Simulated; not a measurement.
Two members of one family (1-ethyl-3-methylimidazolium salts), computed with an electronic-structure code in the gas phase. Binding counts from free atoms in the multiplicity of their measured ground term, without zero-point energy. The structures are stationary points that may keep the symmetry of their start.

First: 1-ethyl-3-methylimidazolium bistriflimide (singlet, charge 0, r2SCAN-D4/def2-SVP geometry).

```xyz
34

C    -0.634   -1.396    3.585
C    -0.682   -0.713    2.231
N     0.656   -0.408    1.707
C     1.519    0.553    2.190
C     2.563    0.629    1.311
N     2.316   -0.291    0.312
C     3.056   -0.421   -0.937
C     1.154   -0.899    0.568
H    -1.660   -1.596    3.927
H    -0.147   -0.764    4.344
H    -0.096   -2.355    3.534
H    -1.173   -1.331    1.466
H    -1.225    0.245    2.249
H     1.299    1.131    3.082
H     3.433    1.281    1.292
H     3.063    0.560   -1.432
H     2.517   -1.128   -1.579
H     4.078   -0.772   -0.738
H     0.669   -1.608   -0.108
O    -0.844    2.078    0.723
S    -0.498    1.678   -0.646
O     0.891    1.836   -1.109
N    -1.108    0.204   -0.882
S    -0.821   -0.591   -2.261
O     0.159   -1.687   -2.070
O    -0.715    0.239   -3.461
C    -2.452   -1.485   -2.362
F    -2.639   -2.232   -1.271
F    -2.437   -2.279   -3.429
F    -3.449   -0.618   -2.474
C    -1.516    2.825   -1.754
F    -1.720    3.966   -1.098
F    -0.869    3.081   -2.879
F    -2.690    2.268   -2.032
```

| level | HOMO (eV) | LUMO (eV) | gap (eV) | binding per atom (eV) |
| --- | --- | --- | --- | --- |
| PBE-D4/def2-SVP | -5.93 | -1.87 | 4.05 | 4.43 |
| PBE-D4/def2-TZVP | -6.25 | -2.03 | 4.21 | 4.43 |
| PBE0-D4/def2-SVP | -7.59 | -0.94 | 6.65 | 4.24 |
| PBE0-D4/def2-TZVP | -7.75 | -1.06 | 6.69 | 4.25 |

Second: 1-ethyl-3-methylimidazolium tris(triflyl)methide (singlet, charge 0, r2SCAN-D4/def2-SVP geometry).

Cartesian coordinates in Å:
```
C -2.982 2.957 -2.264
C -2.116 1.734 -2.016
N -0.722 2.081 -1.713
C 0.319 2.138 -2.613
C 1.449 2.431 -1.900
N 1.073 2.558 -0.581
C 1.987 2.600 0.556
C -0.239 2.327 -0.489
H -4.009 2.637 -2.493
H -2.611 3.553 -3.112
H -3.021 3.605 -1.374
H -2.473 1.129 -1.169
H -2.083 1.071 -2.894
H 0.172 1.956 -3.674
H 2.483 2.535 -2.214
H 2.249 1.566 0.839
H 1.487 3.090 1.401
H 2.877 3.175 0.275
H -0.806 2.244 0.435
O 2.127 -2.574 3.005
S 1.901 -1.628 1.912
O 2.156 -0.193 2.097
C 0.320 -1.954 1.304
S -0.328 -0.895 0.143
O 0.836 -0.218 -0.476
O -1.482 -0.070 0.555
C -1.026 -1.924 -1.298
F -0.485 -3.125 -1.353
F -0.695 -1.245 -2.415
F -2.343 -2.002 -1.251
S -0.688 -3.180 1.988
O -0.022 -4.466 2.150
O -1.960 -3.046 1.260
C -1.078 -2.597 3.751
F -0.897 -1.282 3.860
F -0.309 -3.220 4.629
F -2.353 -2.880 4.002
C 3.103 -2.132 0.524
F 4.074 -2.860 1.062
F 2.484 -2.848 -0.407
F 3.634 -1.050 -0.039
```

Task: What does the change do? Estimate second minus first.

Result: 
| level | Δ HOMO (eV) | Δ LUMO (eV) | Δ gap (eV) | Δ binding per atom (eV) |
| --- | --- | --- | --- | --- |
| PBE-D4/def2-SVP | 0.20 | -0.55 | -0.74 | 0.01 |
| PBE-D4/def2-TZVP | 0.22 | -0.52 | -0.75 | 0.01 |
| PBE0-D4/def2-SVP | 0.28 | -0.54 | -0.82 | -0.01 |
| PBE0-D4/def2-TZVP | 0.31 | -0.53 | -0.84 | 0.00 |

Wall time of the runs with 34 to 41 atoms in the input: PBE-D4/def2-SVP single point (5 runs), 3.5 to 15 s each; PBE-D4/def2-TZVP single point (5 runs), 4.4 to 13 s each; PBE0-D4/def2-TZVP single point (5 runs), 7 to 13 s each; PBE0-D4/def2-SVP single point (5 runs), 3.5 to 14 s each; r2SCAN-D4/def2-SVP relaxation (2 runs), 92 to 98 s each. They ran on one NVIDIA H100 GPU, with 2 threads of AMD EPYC 7R13. Launch command of the longest: `dft run in.yaml --threads 2 --pin off --events-out ev --progress --plain --max-ram 32768MiB --backend cuda --devices 0, --max-vram 18GiB`. The times give a sense of scale, and aren't a controlled comparison. The hosts and some GPUs were shared, so the times are rough. The program was a development build.
